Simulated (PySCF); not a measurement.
CH9B6N.
Bonds: B1–B2, B1–B5, B1–B6, B2–B4, B2–B5, B3–B4, B3–B5, B3–B6, B4–B5, B5–B6, B5–C11, C11–N12. Hydrogens: H7, H14 on B1; H8, H14, H15 on B2; H9, H16, H17 on B3; H10, H15, H16 on B4; H13, H17 on B6.

Computed with PySCF, TDDFT CAM-B3LYP/def2-SVPD, vertical, gas phase, core orbitals frozen in the response. Geometry: PBE0-D3(BJ)/def2-SVP; no solvent, vibrations or thermal averaging.

```csv
state,E (eV),ν̃ (cm⁻¹),f,"main configurations (H = HOMO, L = LUMO)"
S1,5.28,42600,0.039,H→L (94%)
S2,5.44,43890,0.054,H→L+1 (91%)
S3,6.83,55090,0.017,H-1→L (72%)
S4,6.99,56340,0.0054,"H→L+2 (57%), H-2→L (20%)"
S5,7.04,56800,0.0053,"H→L+3 (40%), H→L+6 (15%), H→L+8 (9%)"
S6,7.06,56970,0.034,"H-1→L+1 (41%), H→L+2 (25%), H-2→L (19%)"
S7,7.14,57600,0.022,"H-1→L+1 (36%), H-2→L (30%)"
S8,7.22,58230,0.024,"H-2→L+1 (66%), H-5→L+1 (12%)"
S9,7.41,59750,0.038,"H→L+4 (28%), H-1→L+3 (9%), H-5→L (8%)"
S10,7.49,60450,0.0014,"H-4→L (35%), H-1→L+4 (14%), H-1→L+9 (10%)"
```

Triplets (Tamm–Dancoff): T1 4.58 eV, H→L (94%); T2 4.60 eV, H→L+1 (93%); T3 5.96 eV, H-1→L+3 (10%), H-1→L+8 (8%); T4 6.31 eV, H-1→L (50%).

The lowest singlet lies at 5.28 eV (235 nm, ultraviolet) and is of moderate strength; its leading configuration is HOMO→LUMO (94%). The most intense listed level is S2 at 5.44 eV (228 nm, f = 0.054), 0.16 eV above S1. Löwdin shares by element: HOMO boron 55% or more, nitrogen 7% (atoms not listed hold the other 38%); LUMO boron 52% or more (atoms not listed hold the other 48%). Weighted by f, the mean energy of these states is 6.47 eV. Of the 10 states listed, 7 reach f = 0.01 and none stays under 0.0005. Orbital energies (eV): HOMO-3 -11.49, HOMO-2 -10.83, HOMO-1 -10.51, HOMO -9.29, LUMO -0.67, LUMO+1 -0.51, LUMO+2 0.33. The vertical ionisation energy (ΔSCF) is 9.94 eV, 2.44 eV above S10. Singlets were solved by full linear response, triplets in the Tamm–Dancoff approximation.

Timing: the TDDFT CAM-B3LYP/def2-SVPD run behind this (17 atoms in its input) needed 2.2 min on one thread of Intel Xeon Platinum 8488C, with a peak memory of 1.3 GiB. The host was shared with other jobs.
